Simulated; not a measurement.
Gas-phase electronic energies from the program, PBE0-D4/def2-TZVP geometries. CBS: MP2 limit from def2 TZ/QZ plus the TZ coupled-cluster correction, frozen cores. Functionals use def2-TZVPP. B3LYP here is the variant with VWN-RPA as its local correlation; programs differ in this. HSE06 is defined as in plane-wave codes. For Ge outer-core shells are correlated without core-valence functions, which leaves a few kJ/mol of doubt a bond. Scalar relativity is left out up to krypton. Each species was taken in one conformer, which may not be the lowest.

Consider the isomerisation: `NC#[C][GeH3]` → `[GeH3][N]1C=C1`.

(1) Is it downhill or uphill in electronic energy at CCSD(T)/CBS, and by how much? (Best estimate.)

(2) What do these levels give: PBE0-D4, r2SCAN0-D4, HSE06-D4, B3LYP, CAM-B3LYP, SCS-MP2/def2-TZVPP? (Best estimate.)

Largest T1 diagnostic among the species: 0.013.

Answers

(1) Computed: Uphill: ΔE = +200.2 kJ/mol.

(2) Computed: PBE0-D4 200.8, r2SCAN0-D4 209.0, HSE06-D4 201.0, B3LYP 211.9, CAM-B3LYP 212.7, SCS-MP2/def2-TZVPP 208.7 kJ/mol.

From PBE to PBE0 (25 % exact exchange), in def2-TZVPP and without D4, ΔE moves by +10.4 kJ/mol. Leaving LDA and LC-ωPBE aside and taking each functional with its dispersion term where it has one, the values, not all of them listed here, spread over 36.5 kJ/mol, from revPBE-D4 to BHLYP-D4. The D4 term adds −4.4 kJ/mol with B3LYP and −2.2 kJ/mol with PBE0; it sums over pairs of atoms, weighted by their polarisabilities, and B3LYP, whose exchange is more repulsive, gets the larger term.

Wall times of runs on species here (9 atoms): revPBE-D4/def2-TZVPP single point (2 runs), 2.2 to 2.5 s each; PBE0-D4/def2-TZVPP single point (2 runs), 3.1 to 3.4 s each; r2SCAN0-D4/def2-TZVPP single point (2 runs), 5.5 to 6 s each; PBE0-D4/def2-TZVP vibrational analysis (2 runs), 2.4 to 2.7 min each. They ran on 2 threads of Arm Neoverse V1 or Arm Neoverse V2. The hosts were shared, and the program was a development build.
